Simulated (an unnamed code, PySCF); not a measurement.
Pair of molecules: GeH4 (SMILES [GeH4]) (first 5 atoms) with CH6Si (SMILES C[SiH3]); geometry from B3LYP-D3(BJ)/def2-TZVP, rigid monomers moved along the line of their centres of mass till Ge1···H10 is 2.91 Å.
(charge 0, multiplicity 1):
```xyz
13

Ge     0.187    -0.150     0.205
H      0.703    -1.195     1.205
H      0.869    -0.358    -1.155
H      0.497     1.258     0.732
H     -1.333    -0.312     0.045
C     -1.259     0.314     3.592
Si     0.492    -0.086     4.135
H     -1.421     1.393     3.567
H     -1.984    -0.121     4.282
H     -1.467    -0.081     2.597
H      1.482     0.570     3.248
H      0.729    -1.549     4.099
H      0.722     0.391     5.521
```

Monomers are frozen at their geometry in the pair; levels with a basis set take the counterpoise correction.

Correlated levels freeze the cores. Filled d and f shells under p-block atoms count as core. CBS: X⁻³ extrapolation of the correlation energy, Hartree–Fock from the larger set.

Run with the unnamed code (Gaussian basis) for Hartree–Fock, density functionals and correlated methods; PySCF for the dispersion terms. Each number belongs to the level named beside it.

PBE/def2-TZVPPD gives 0.90 kcal/mol for the interaction energy.

**Question.** Predict the shift from PBE, with its sign, for: PBE-D3(BJ)/def2-TZVPPD, r2SCAN/def2-TZVPPD, B3LYP/def2-TZVPPD, wB97M-V/def2-TZVPPD, MP2/CBS(def2-SVPD, def2-TZVPPD), MP2/CBS(def2-SVPD, def2-TZVPPD) + ΔCCSD(T)/def2-SVPD.

**Answer.** PBE-D3(BJ)/def2-TZVPPD -1.87; r2SCAN/def2-TZVPPD -0.69; B3LYP/def2-TZVPPD 1.38; wB97M-V/def2-TZVPPD -1.69; MP2/CBS(def2-SVPD, def2-TZVPPD) -1.21; MP2/CBS(def2-SVPD, def2-TZVPPD) + ΔCCSD(T)/def2-SVPD -1.25 kcal/mol. 1 of 6 lie above PBE; the widest gap is to PBE-D3(BJ)/def2-TZVPPD.

The unnamed code is a first-principles code.
